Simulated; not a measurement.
# Nudged elastic band run: B$_{9}$H$_{2}$SN$_{9}$

The input (input.yaml):

```yaml
crystal:
  lattice:
    - [7.53, 0.0, 0.0]
    - [-3.765, 6.521171, 0.0]
    - [0.0, 0.0, 13.0]
  atoms:
    - { symbol: B, position: [0.01079077, 0.01415371, 0.06365811] }
    - { symbol: "N", position: [0.23307287, 0.12537773, 0.06337956] }
    - { symbol: B, position: [0.01102869, 0.3477349, 0.06404651] }
    - { symbol: "N", position: [0.23311907, 0.45872001, 0.06350887] }
    - { symbol: B, position: [0.01089949, 0.6809574, 0.06394846] }
    - { symbol: "N", position: [0.23311612, 0.79205852, 0.06410899] }
    - { symbol: B, position: [0.34406898, 0.01412833, 0.06385528] }
    - { symbol: "N", position: [0.56638626, 0.12544196, 0.06497997] }
    - { symbol: B, position: [0.34438368, 0.34786214, 0.06328893] }
    - { symbol: "N", position: [0.56650443, 0.45875696, 0.0625848] }
    - { symbol: B, position: [0.34424757, 0.68088025, 0.0640966] }
    - { symbol: "N", position: [0.56645644, 0.79207723, 0.06423962] }
    - { symbol: B, position: [0.6775155, 0.01413427, 0.06471822] }
    - { symbol: "N", position: [0.89979705, 0.12539229, 0.06457779] }
    - { symbol: B, position: [0.67760841, 0.34786123, 0.06365797] }
    - { symbol: "N", position: [0.89978542, 0.45873114, 0.06405635] }
    - { symbol: B, position: [0.67747305, 0.6808714, 0.0636838] }
    - { symbol: "N", position: [0.89976944, 0.79204856, 0.06389448] }
    - { symbol: S, position: [0.36800567, 0.27019633, 0.34125465] }
    - { symbol: H, position: [0.19853843, 0.1716712, 0.28202554] }
    - { symbol: H, position: [0.47216215, 0.21056852, 0.27874359] }
basis:
  ecutwfc: 420.0
kpoints:
  mp_grid: { grid: [2, 2, 1] }
hamiltonian:
  xc: pbe
  dispersion: d3bj
scf:
  occupations: { method: fermi_dirac, width: 0.05 }
  lower_state_search: "off"
neb:
  images: 5
  f_tol: 0.05
  initial_path: idpp
  max_iterations: 36
  final_atoms:
    - { symbol: B, position: [0.01532598, 0.00948498, 0.07306116] }
    - { symbol: "N", position: [0.23015267, 0.10862873, 0.07194257] }
    - { symbol: B, position: [0.01147912, 0.33449023, 0.06453505] }
    - { symbol: "N", position: [0.22940757, 0.44497604, 0.0688938] }
    - { symbol: B, position: [0.01316123, 0.66121287, 0.06737346] }
    - { symbol: "N", position: [0.23037441, 0.77676961, 0.06116113] }
    - { symbol: B, position: [0.34107368, 0.0003241, 0.06703835] }
    - { symbol: "N", position: [0.56397761, 0.11040521, 0.06860225] }
    - { symbol: B, position: [0.34076973, 0.33374882, 0.10364526] }
    - { symbol: "N", position: [0.56575409, 0.44422803, 0.0716911] }
    - { symbol: B, position: [0.33989262, 0.662916, 0.06452566] }
    - { symbol: "N", position: [0.56375926, 0.7768106, 0.06849167] }
    - { symbol: B, position: [0.67497504, -0.00059012, 0.06880077] }
    - { symbol: "N", position: [0.89757667, 0.11062277, 0.06855176] }
    - { symbol: B, position: [0.67405758, 0.33330507, 0.06693167] }
    - { symbol: "N", position: [0.89762294, 0.44400211, 0.06112059] }
    - { symbol: B, position: [0.66489012, 0.65905794, 0.07292024] }
    - { symbol: "N", position: [0.89776653, 0.77655105, 0.09170497] }
    - { symbol: S, position: [0.32946444, 0.34625044, 0.25880526] }
    - { symbol: H, position: [0.89948491, 0.77440929, 0.17177457] }
    - { symbol: H, position: [0.43224929, 0.24598083, 0.28073645] }
  order_check: true
```

Run as:

```bash
$ dft run input.yaml --threads 1 --pin off --max-ram 3072MiB --backend cpu --events-out ev --progress --plain --runs-dir out
```

Output, in part (warnings, iteration lines):

```
NEB end point (image 0): max|allowed force component| = 1.686e-2 eV/Å (the criterion of neb.relax_end_points is 1.000e-2)
NEB end point (image 6): max|allowed force component| = 1.233e-2 eV/Å (the criterion of neb.relax_end_points is 1.000e-2)
NEB iter   1: max|band force component| = 3.411e0 eV/Å  barrier→ = 5.1232 eV  barrier← = 3.0844 eV  Δτ_max = 0.2000 Å  (57 SCF iters)
NEB iter   2: max|band force component| = 3.909e0 eV/Å  barrier→ = 4.4728 eV  barrier← = 2.4340 eV  Δτ_max = 0.2000 Å  (43 SCF iters)
NEB iter   3: max|band force component| = 4.306e0 eV/Å  barrier→ = 4.0315 eV  barrier← = 1.9926 eV  Δτ_max = 0.1009 Å  (41 SCF iters)
NEB iter   4: max|band force component| = 3.568e0 eV/Å  barrier→ = 3.7624 eV  barrier← = 1.7236 eV  Δτ_max = 0.2000 Å  (37 SCF iters)
NEB iter   5: max|band force component| = 3.558e0 eV/Å  barrier→ = 3.3269 eV  barrier← = 1.2881 eV  Δτ_max = 0.2000 Å  (37 SCF iters)
NEB iter   6: max|band force component| = 3.241e0 eV/Å  barrier→ = 2.8845 eV  barrier← = 0.8457 eV  Δτ_max = 0.2000 Å  (36 SCF iters)
NEB iter   7: max|band force component| = 6.123e0 eV/Å  barrier→ = 3.0473 eV  barrier← = 1.0085 eV  Δτ_max = 0.1013 Å  (38 SCF iters)
NEB iter   8: max|band force component| = 1.028e0 eV/Å  barrier→ = 2.5553 eV  barrier← = 0.5165 eV  Δτ_max = 0.2000 Å  (35 SCF iters)
[... lines left out ...]
NEB iter  19: max|band force component| = 2.219e-1 eV/Å  barrier→ = 2.4301 eV  barrier← = 0.3913 eV  CI = image 5  Δτ_max = 0.0422 Å  (31 SCF iters)
NEB iter  20: max|band force component| = 1.671e-1 eV/Å  barrier→ = 2.4219 eV  barrier← = 0.3831 eV  CI = image 5  Δτ_max = 0.0675 Å  (30 SCF iters)
NEB iter  21: max|band force component| = 8.295e-2 eV/Å  barrier→ = 2.4145 eV  barrier← = 0.3757 eV  CI = image 5  Δτ_max = 0.0303 Å  (31 SCF iters)
```

It converged. Neighbouring images differ by up to 2.2 eV, so the band resolves the path poorly. By the program's own check the climbing image is of a kind that is not told: the force calls were inconclusive, a negative curvature could not be distinguished from the path's own, the only one lies far off the path, or fixed occupations may fill a level only in part (lowest curvatures found: -0.89 and 0.18 eV/Å²). Limits of this set-up: coarse k mesh, slab without dipole correction.

Final band (atoms are numbered from 1 in the order of the input):

```csv
image,path coordinate (Å),energy (eV),S19–H20 (Å),B9–S19 (Å),N18–H20 (Å)
0,0.00,0.00,1.35,3.68,3.85
1,1.39,0.00,1.35,3.85,4.72
2,2.77,0.00,1.35,3.63,3.95
3,4.16,0.01,1.35,3.81,3.30
4,5.54,0.17,1.37,3.47,2.33
5,6.93,2.41,2.71,2.58,1.06
6,8.50,2.04,4.03,2.02,1.04
```

The run took 32 min on 1 thread of Arm Neoverse V1, with other jobs on the host, peak memory 1.1 GiB.
